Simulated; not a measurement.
All-electron atom: Cn in [Rn] 5f14 6d9 7s2 7d1 (a chosen configuration; the ground configuration is not known). Calculated with a radial shooting solver on a logarithmic mesh with Libxc functionals: scalar-relativistic Kohn-Sham, exchange-only LDA, spin-polarised, spherical densities, point nucleus; open shells are filled with parallel spins first (spin-orbit coupling, left out, can overturn this in heavy ions).

X-ray form factor f0, the Fourier transform of the density (f0(0) = 112):

| sin(theta)/lambda (1/angstrom) | f0 (electrons) |
|---|---|
| 0.05 | 109.793 |
| 0.1 | 106.288 |
| 0.15 | 101.486 |
| 0.2 | 96.104 |
| 0.25 | 90.722 |
| 0.3 | 85.628 |
| 0.4 | 76.591 |
| 0.5 | 68.964 |
| 0.6 | 62.484 |
| 0.8 | 52.188 |
| 1 | 44.583 |
| 1.25 | 37.702 |
| 1.5 | 32.613 |
| 2 | 24.834 |

Time and hardware: the run behind this needed 0.54 s of wall time on one thread (processor not recorded).
